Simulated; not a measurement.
Reactions of CH₅AlN₂O, SMILES `NC(O)=[N][AlH2]`.

Isolated molecules relaxed with PBE0-D4/def2-TZVP; ΔE leaves out vibrations. CCSD(T)/CBS is the MP2 limit (def2-TZVPP, def2-QZVPP) plus CCSD(T) − MP2 in def2-TZVPP, frozen cores. This one scheme is used for every species, atoms too. Double bonds are as drawn, so ΔE can hold a change between cis and trans. Functionals use def2-TZVPP. Open shells (•) are unrestricted, without spin–orbit coupling. Spin–orbit coupling would lower the free atoms: a little for Al, C, O. def2 core potentials past Kr. Bonds to Se, Sn are less sure, by a few kJ/mol each and by 10 to 20 or more in all where they break to atoms, as the def2 sets lack core-valence functions. Scalar relativity is left out up to krypton. Each species was taken in one conformer, which may not be the lowest. Close contacts that the SMILES don't draw, and that count in the energies: Al···F 2.01 Å in `FC[SiH2][NH][AlH2]`.

```json
{"reaction": "`N/C(O)=[N]\\[AlH2]` + `F/C=C\\S` → `F/C=C/[S][AlH2]` + `N=C(N)O`", "ωB97M-V (kcal/mol)": "0.9", "B2PLYP (kcal/mol)": "3.9", "CCSD(T)/CBS(def2) (kcal/mol)": "1.0"}
{"reaction": "`N/C(O)=[N]\\[AlH2]` + `OB1CC1` → `[AlH2][O]B1CC1` + `N=C(N)O`", "ωB97M-V (kcal/mol)": "-7.4", "B2PLYP (kcal/mol)": "-8.0", "CCSD(T)/CBS(def2) (kcal/mol)": "-8.5"}
{"reaction": "`N/C(O)=[N]\\[AlH2]` + `NC[SiH2]N` → `NC[SiH2][NH][AlH2]` + `N=C(N)O`", "ωB97M-V (kcal/mol)": "1.8", "B2PLYP (kcal/mol)": "2.2", "CCSD(T)/CBS(def2) (kcal/mol)": "0.8"}
{"reaction": "`N/C(O)=[N]\\[AlH2]` + CH₄ → `C/C(O)=[N]\\[AlH2]` + NH₃", "ωB97M-V (kcal/mol)": "6.4", "B2PLYP (kcal/mol)": "6.5", "CCSD(T)/CBS(def2) (kcal/mol)": "4.5"}
{"reaction": "`N/C(O)=[N]\\[AlH2]` + `[SH][SnH3]` → `[AlH2][S][SnH3]` + `N=C(N)O`", "ωB97M-V (kcal/mol)": "-3.9", "B2PLYP (kcal/mol)": "-2.7", "CCSD(T)/CBS(def2) (kcal/mol)": "-5.4"}
{"reaction": "`N/C(O)=[N]\\[AlH2]` + `C/N=C/[SeH]` → `C/N=C\\[Se][AlH2]` + `N=C(N)O`", "ωB97M-V (kcal/mol)": "-1.5", "B2PLYP (kcal/mol)": "-0.5", "CCSD(T)/CBS(def2) (kcal/mol)": "-3.6"}
{"reaction": "`N/C(O)=[N]\\[AlH2]` → Al• + C• + 5 H• + 2 N• + O•", "ωB97M-V (kcal/mol)": "869.4", "B2PLYP (kcal/mol)": "856.3", "CCSD(T)/CBS(def2) (kcal/mol)": "862.4"}
{"reaction": "`N/C(O)=[N]\\[AlH2]` → `C=[N][Al]([NH2])[OH]`", "ωB97M-V (kcal/mol)": "-45.5", "B2PLYP (kcal/mol)": "-47.9", "CCSD(T)/CBS(def2) (kcal/mol)": "-50.4"}
{"reaction": "`N/C(O)=[N]\\[AlH2]` + `N[SiH2]CF` → `FC[SiH2][NH][AlH2]` + `N=C(N)O`", "ωB97M-V (kcal/mol)": "-4.9", "B2PLYP (kcal/mol)": "-2.8", "CCSD(T)/CBS(def2) (kcal/mol)": "-5.7"}
```

Largest T1 diagnostic: 0.018, for Al•.

Wall-clock times of runs on species here (4 to 14 atoms): PBE0-D4/def2-TZVPP single point (18 runs), 0.25 to 4.5 s each on 2 to 4 threads; B97M-V/def2-TZVPP single point (8 runs), 1 to 14 s each on 2 threads; wB97M-V/def2-TZVPP single point (18 runs), 0.9 to 19 s each on 2 to 4 threads; MP2/def2-QZVPP single point (16 runs), 4.4 to 36 s each on 2 to 4 threads; PBE0-D4/def2-TZVP vibrational analysis (8 runs), 1.7 s to 2.3 min each on 2 threads; CCSD(T)/def2-TZVPP single point (18 runs), 0.55 s to 16 min each on 2 to 4 threads. They ran on various AMD EPYC and Arm Neoverse processors (where recorded). Some hosts were shared, so the times are rough. The program was a development build.
